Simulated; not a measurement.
Question: All-electron atom: the mendelevium ion Md85+ in [Ne] 3s2 3p4. All-electron calculation, scalar-relativistic Kohn-Sham, LDA (Slater exchange, Perdew-Wang correlation), spin-polarised, spherical densities, point nucleus; open shells are filled with parallel spins first (spin-orbit coupling, left out, can overturn this in heavy ions). Program: a radial shooting solver on a logarithmic mesh with Libxc functionals. Some entries of the table are withheld. Estimate them.

| orbital | occ. | eigenvalue (eV) | <r> (bohr) |
|---|---|---|---|
| 1s up | 1 | -154941.5 | 0.01177 |
| 1s down | 1 | -154929.3 | 0.01177 |
| 2s up | 1 | -36519.80 | 0.04903 |
| 2s down | 1 | -36509.78 | 0.04902 |
| 2p up | 3 | (1) | 0.04698 |
| 2p down | 3 | (2) | 0.04698 |
| 3s up | 1 | -14490.48 | 0.1209 |
| 3s down | 1 | -14461.26 | 0.1209 |
| 3p up | 3 | (3) | 0.1247 |
| 3p down | 1 | (4) | 0.1248 |

Answer: 
(1) 2p up eigenvalue (eV): -30782.51
(2) 2p down eigenvalue (eV): -30770.03
(3) 3p up eigenvalue (eV): -12856.88
(4) 3p down eigenvalue (eV): -12827.90

Run time: the run behind this took 0.17 s of wall time on one thread (processor not recorded).
